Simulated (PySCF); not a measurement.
PySCF input file for In(F)3(HOMe) (CH₄F₃InO), SMILES CO.[F][In]([F])[F] (of its parts, which are bonded in the computed structure), neutral, multiplicity 1, B3LYP-D3(BJ)/def2-SVP. Geometry optimised at B3LYP-D3(BJ)/def2-SVP. The structure was generated by enumeration; whether it is a known compound was not checked. The def2 effective core potentials stand for the cores of In; spin–orbit coupling is left out.

```python
import numpy as np
from pyscf import gto, scf, dft, df
from pyscf.hessian import thermo

mol = gto.M(
    atom='''
    In    0.15928153   -0.04240877    0.45217603
    F     0.30804212    1.92778709    0.37659257
    F     1.69849590   -1.13891245    0.93167945
    F    -1.66317398   -0.76091993    0.57186532
    C    -1.13850578   -0.16213285   -2.50287176
    O     0.02024927    0.30246901   -1.78435449
    H    -2.06198736    0.04877680   -1.94412863
    H    -1.02897404   -1.24804255   -2.61334047
    H    -1.16453028    0.30231676   -3.49924157
    H     0.02946088    1.27643101   -1.72908412
    ''',
    basis='def2-SVP',
    ecp={'In': 'def2-svp'},
    charge=0,
    spin=0,
    max_memory=1600,
    verbose=3,
)
mf = dft.RKS(mol, xc='b3lyp').density_fit(auxbasis='def2-universal-jkfit')
mf.disp = 'd3bj'
mf.grids.level = 3
mf.conv_tol = 1e-11
mf.max_cycle = 100
mf.kernel()

# [left out here: the lines that compute and print the analytic Hessian (its translational invariance restored by hand, since the grid's response is missing), thermochemistry and intensities]
```

Log of the run:

```
converged SCF energy = -605.229805417567

WARN: DFTD3 does not support analytical Hessian, using finite difference


WARN: Mole.unit (angstrom) is changed to Bohr

Mode                                 0                   1                   2
Irrep
Freq [cm^-1]                       54.5532             70.2041             81.9574
Reduced mass [au]                   5.1470              1.4631              3.9537
Force const [Dyne/A]                0.0090              0.0042              0.0156
Char temp [K]                      78.4899            101.0081            117.9185
Normal mode                   x     y     z       x     y     z       x     y     z
       0  In                 0.00 -0.02 -0.00   -0.00  0.01  0.00    0.02  0.01 -0.01
       1   F                 0.00 -0.02 -0.10    0.05  0.00  0.05    0.01  0.01  0.04
       2   F                 0.02  0.06  0.11   -0.00  0.01 -0.00   -0.04 -0.02  0.10
       3   F                 0.01 -0.03  0.00    0.02 -0.06 -0.07    0.01 -0.01 -0.12
       4   C                -0.06  0.14  0.01   -0.04 -0.01  0.02   -0.08 -0.04  0.08
       5   O                 0.01 -0.00 -0.00   -0.01 -0.04 -0.00   -0.04  0.02 -0.01
       6   H                -0.03  0.23  0.02   -0.06  0.41 -0.17   -0.03 -0.23  0.22
       7   H                -0.18  0.13 -0.01   -0.30 -0.07  0.42    0.05 -0.02 -0.06
       8   H                -0.02  0.16  0.02    0.19 -0.34 -0.14   -0.26  0.07  0.13
       9   H                 0.08 -0.00  0.07    0.07 -0.03 -0.11   -0.09  0.02 -0.02
Mode                                 3                   4                   5
Irrep
Freq [cm^-1]                      117.5502            121.5391            141.9921
Reduced mass [au]                  10.9976              6.6048              3.8018
Force const [Dyne/A]                0.0895              0.0575              0.0452
Char temp [K]                     169.1285            174.8677            204.2951
Normal mode                   x     y     z       x     y     z       x     y     z
       0  In                -0.00 -0.02  0.00   -0.03 -0.00  0.00    0.02 -0.02 -0.01
       1   F                -0.04 -0.02  0.04    0.16 -0.02  0.04   -0.02 -0.01  0.03
       2   F                 0.08  0.08 -0.04    0.05  0.10 -0.00    0.02  0.02  0.08
       3   F                -0.06  0.12 -0.07   -0.01 -0.03 -0.01   -0.02  0.08  0.03
       4   C                -0.02 -0.00  0.06    0.00 -0.03 -0.05    0.01 -0.03 -0.08
       5   O                 0.05 -0.06 -0.01   -0.04  0.00  0.00   -0.10  0.08  0.01
       6   H                 0.02  0.04  0.12   -0.02 -0.19 -0.02   -0.08  0.05 -0.26
       7   H                -0.08 -0.01  0.05    0.12  0.00 -0.20    0.03 -0.05  0.10
       8   H                -0.06  0.00  0.06   -0.05  0.10  0.01    0.16 -0.19 -0.16
       9   H                 0.08 -0.06 -0.02   -0.03  0.00 -0.02   -0.20  0.08  0.05
Mode                                 6                   7                   8
Irrep
Freq [cm^-1]                      169.2911            201.8845            330.6466
Reduced mass [au]                  11.3206              3.9145              6.5459
Force const [Dyne/A]                0.1912              0.0940              0.4216
Char temp [K]                     243.5722            290.4669            475.7269
Normal mode                   x     y     z       x     y     z       x     y     z
       0  In                -0.01  0.00 -0.04   -0.02 -0.01 -0.02   -0.00 -0.01  0.03
       1   F                -0.01 -0.00  0.12    0.04 -0.01 -0.05    0.01 -0.02 -0.01
       2   F                -0.02  0.02  0.06    0.00  0.02 -0.00    0.01 -0.00  0.00
       3   F                 0.01 -0.00  0.12   -0.02 -0.01  0.02   -0.00 -0.00  0.01
       4   C                -0.00  0.01  0.02    0.05 -0.04  0.14   -0.03 -0.02 -0.02
       5   O                 0.06 -0.04 -0.04    0.04  0.12  0.05    0.05  0.08 -0.20
       6   H                 0.04  0.03  0.09    0.05 -0.01  0.13    0.03  0.00  0.07
       7   H                -0.04  0.01 -0.00    0.11 -0.05  0.31   -0.01 -0.03  0.09
       8   H                -0.06  0.03  0.03    0.01 -0.19  0.07   -0.18 -0.14 -0.07
       9   H                 0.13 -0.03 -0.11   -0.08  0.12  0.12   -0.07  0.08 -0.15
Mode                                 9                  10                  11
Irrep
Freq [cm^-1]                      572.5630            604.0028            628.8034
Reduced mass [au]                  18.7580             11.8640             11.0546
Force const [Dyne/A]                3.6231              2.5501              2.5753
Char temp [K]                     823.7907            869.0255            904.7081
Normal mode                   x     y     z       x     y     z       x     y     z
       0  In                -0.00  0.01  0.00   -0.02 -0.03  0.00    0.04 -0.01  0.01
       1   F                -0.01 -0.17 -0.00    0.01  0.12  0.01    0.01  0.02  0.01
       2   F                -0.08  0.05 -0.02   -0.06  0.04 -0.02   -0.13  0.10 -0.04
       3   F                 0.10  0.04 -0.01    0.14  0.05 -0.01   -0.10 -0.04  0.01
       4   C                 0.01  0.00  0.01   -0.01 -0.00 -0.00   -0.00 -0.00 -0.01
       5   O                -0.01  0.00  0.02    0.01 -0.01 -0.01    0.01 -0.01 -0.01
       6   H                -0.00 -0.01 -0.00    0.00  0.01  0.00    0.01  0.02  0.00
       7   H                 0.01  0.01 -0.00   -0.02 -0.01 -0.00   -0.03 -0.00  0.00
       8   H                 0.01  0.01  0.01   -0.01 -0.01 -0.00    0.00 -0.00 -0.01
       9   H                 0.02  0.00 -0.02   -0.11 -0.02  0.17   -0.13 -0.01  0.17
Mode                                12                  13                  14
Irrep
Freq [cm^-1]                      675.0788           1030.9951           1104.3082
Reduced mass [au]                   1.2368              6.2082              1.1443
Force const [Dyne/A]                0.3321              3.8880              0.8222
Char temp [K]                     971.2881           1483.3723           1588.8537
Normal mode                   x     y     z       x     y     z       x     y     z
       0  In                 0.01 -0.02  0.01    0.00 -0.00 -0.00    0.00  0.00 -0.00
       1   F                -0.01  0.04 -0.02    0.00  0.00  0.00   -0.00 -0.00  0.00
       2   F                -0.04  0.03 -0.01    0.00 -0.00  0.00    0.00 -0.00  0.00
       3   F                 0.00  0.00  0.00   -0.00 -0.00  0.00   -0.00 -0.00 -0.00
       4   C                 0.01  0.00  0.01    0.16  0.06  0.10   -0.01  0.08 -0.01
       5   O                -0.04  0.04  0.03   -0.12 -0.06 -0.09   -0.03 -0.04 -0.02
       6   H                -0.02 -0.07 -0.01    0.12  0.06  0.05   -0.10 -0.27 -0.01
       7   H                 0.09  0.01  0.00    0.04  0.06  0.02    0.45  0.09  0.30
       8   H                -0.01 -0.01  0.01    0.11  0.06  0.10   -0.17 -0.29 -0.18
       9   H                 0.53  0.06 -0.71   -0.18 -0.06 -0.08    0.43 -0.05  0.38
Mode                                15                  16                  17
Irrep
Freq [cm^-1]                     1177.3412           1349.0484           1464.9146
Reduced mass [au]                   1.2766              1.2676              1.0798
Force const [Dyne/A]                1.0426              1.3592              1.3653
Char temp [K]                    1693.9319           1940.9803           2107.6859
Normal mode                   x     y     z       x     y     z       x     y     z
       0  In                -0.00  0.00 -0.00    0.00  0.00  0.00    0.00  0.00 -0.00
       1   F                -0.00  0.00  0.00   -0.00 -0.00  0.00   -0.00  0.00  0.00
       2   F                 0.00 -0.00  0.00   -0.00 -0.00 -0.00    0.00 -0.00  0.00
       3   F                 0.00  0.00 -0.00   -0.00 -0.00 -0.00   -0.00 -0.00 -0.00
       4   C                 0.07  0.00 -0.10    0.03 -0.10  0.02    0.03  0.03  0.06
       5   O                -0.03 -0.00  0.05   -0.05  0.04 -0.04    0.01  0.01  0.01
       6   H                 0.42  0.13  0.42    0.05  0.25 -0.09   -0.06 -0.06 -0.06
       7   H                -0.24 -0.06  0.19   -0.23 -0.11 -0.16   -0.27  0.06 -0.63
       8   H                -0.53 -0.08 -0.13   -0.01  0.22  0.17   -0.14 -0.59 -0.24
       9   H                -0.01 -0.00 -0.00    0.58  0.02  0.44    0.04  0.01  0.04
Mode                                18                  19                  20
Irrep
Freq [cm^-1]                     1470.8074           1479.1792           3050.1840
Reduced mass [au]                   1.0652              1.0553              1.0313
Force const [Dyne/A]                1.3577              1.3604              5.6532
Char temp [K]                    2116.1644           2128.2095           4388.5356
Normal mode                   x     y     z       x     y     z       x     y     z
       0  In                 0.00  0.00 -0.00    0.00  0.00 -0.00   -0.00 -0.00  0.00
       1   F                 0.00  0.00  0.00   -0.00  0.00  0.00    0.00 -0.00 -0.00
       2   F                -0.00 -0.00  0.00    0.00 -0.00  0.00   -0.00  0.00 -0.00
       3   F                -0.00 -0.00 -0.00    0.00  0.00  0.00    0.00  0.00  0.00
       4   C                 0.05 -0.01  0.03    0.05  0.04 -0.01   -0.04 -0.00 -0.02
       5   O                 0.02 -0.01  0.01    0.01  0.01 -0.01   -0.00  0.00 -0.00
       6   H                -0.29  0.17 -0.58   -0.19 -0.64 -0.11    0.51 -0.12 -0.32
       7   H                 0.06  0.00  0.08   -0.62 -0.07  0.27   -0.05  0.44  0.04
       8   H                -0.66  0.13  0.09    0.05  0.11  0.04    0.01 -0.27  0.57
       9   H                -0.11 -0.01 -0.08    0.05  0.01  0.03   -0.00 -0.01 -0.00
Mode                                21                  22                  23
Irrep
Freq [cm^-1]                     3150.2910           3172.7310           3697.9652
Reduced mass [au]                   1.1111              1.1075              1.0672
Force const [Dyne/A]                6.4969              6.5685              8.5986
Char temp [K]                    4532.5674           4564.8536           5320.5486
Normal mode                   x     y     z       x     y     z       x     y     z
       0  In                -0.00 -0.00 -0.00   -0.00 -0.00 -0.00    0.00  0.00  0.00
       1   F                 0.00 -0.00 -0.00   -0.00  0.00 -0.00   -0.00 -0.00  0.00
       2   F                 0.00  0.00 -0.00    0.00  0.00 -0.00   -0.00 -0.00 -0.00
       3   F                 0.00 -0.00  0.00   -0.00  0.00 -0.00    0.00 -0.00 -0.00
       4   C                -0.05 -0.01  0.08    0.03 -0.09  0.00    0.00 -0.00  0.00
       5   O                 0.00  0.00 -0.00   -0.00  0.00 -0.00   -0.00 -0.06 -0.00
       6   H                 0.56 -0.14 -0.35   -0.24  0.05  0.16    0.00  0.00  0.00
       7   H                -0.01  0.00  0.01   -0.09  0.84  0.08    0.00  0.01  0.00
       8   H                -0.01  0.29 -0.59    0.00  0.12 -0.27    0.00  0.00  0.00
       9   H                 0.00 -0.00 -0.00    0.01 -0.01  0.00    0.01  0.97  0.03
temperature 298.1500 [K]
pressure 101325.00 [Pa]
Rotational constants [GHz] 2.49923 1.53343 1.41117
Symmetry number 1
Zero-point energy (ZPE) 0.05905 [Eh]   155023.060 [J/mol]
                           tot       elec      trans        rot        vib
Entropy [J/mol/K]       417.127      0.000    175.063    119.145    122.919
Cv [J/mol/K]            117.798      0.000     12.472     12.472     92.854
Cp [J/mol/K]            126.112      0.000     20.786     12.472     92.854
Internal energy [J/mol]                      3718.434   3718.434 172602.309
Internal energy [Eh]   -605.16123  -605.22981
Enthalpy [J/mol]                             6197.391   3718.434 172602.309
Enthalpy [Eh]          -605.16029
Gibbs free energy [J/mol]                  -45997.616 -31804.694 135954.075
Gibbs free energy [Eh] -605.20766
mode   freq/cm-1   IR/(km/mol)
   1       54.55         1.375
   2       70.20         4.640
   3       81.96         0.184
   4      117.55        20.040
   5      121.54        21.458
   6      141.99        20.828
   7      169.29        70.197
   8      201.88         8.972
   9      330.65        32.659
  10      572.56         8.500
  11      604.00        82.624
  12      628.80        54.799
  13      675.08       144.440
  14     1031.00        86.483
  15     1104.31        64.000
  16     1177.34         0.304
  17     1349.05        46.996
  18     1464.91         4.810
  19     1470.81         8.397
  20     1479.18        12.777
  21     3050.18        24.168
  22     3150.29         7.914
  23     3172.73         5.228
  24     3697.97       130.585
max |gradient| / (hartree/bohr): 0.00014908776957798218
APT charges: [ 1.856  -0.6572 -0.6119 -0.6315  0.4383 -0.7489  0.0149  0.0225 -0.0125
  0.3302]
```

The run converged.
